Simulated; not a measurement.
The numbers below are computed, except where a source is named.
The sulfur ion S10+, 6 electrons, occupied as [He] 2s2 2p2.

Code: a radial shooting solver on a logarithmic mesh with Libxc functionals. Model: scalar-relativistic Kohn-Sham, r2SCAN, spin-polarised, spherical densities, finite nucleus; open shells are filled with parallel spins first; meta-GGA in the generalised Kohn-Sham scheme; Fermi nuclear charge, rms radius 3.2611 fm.

Energy parts (eV):
total: -9145.137
kinetic: 9193.695
electron-nucleus: -19589.391
Hartree: 1695.329
exchange-correlation: -444.770

Orbitals (lengths in bohr, moments of r in powers of bohr; r(max) is where P^2 peaks; r(90%) holds 90 % of the orbital's charge):
\begin{tabular}{lrrrrr}
orbital & occ. & eigenvalue (eV) & <r^4> & r(90%) & r(max) \\ \hline
1s up & 1 & -2812.634 & 0.0004043 & 0.172 & 0.06326 \\
1s down & 1 & -2804.525 & 0.0003968 & 0.171 & 0.06318 \\
2s up & 1 & -523.9914 & 0.07810 & 0.658 & 0.3632 \\
2s down & 1 & -508.4789 & 0.08276 & 0.668 & 0.3668 \\
2p up & 2 & -479.5167 & 0.05814 & 0.612 & 0.2956 \\
2p down & 0 & -460.7540 & 0.06330 & 0.625 & 0.3010 \\
\end{tabular}

The highest occupied level is 2p up at -479.52 eV. The density falls to 0.001 e/bohr^3 at r = 1.24 bohr. Spin moment in Bohr magnetons: 2. Summed over all electrons, <r^2> = 0.8073 bohr^2, which gives a Langevin (diamagnetic) susceptibility term of -0.639 x 10^-6 cm^3/mol. The electron density at the nucleus is 2998 e/bohr^3 (large components only).

The calculation behind this took 0.07 s of wall time on one thread (processor not recorded).
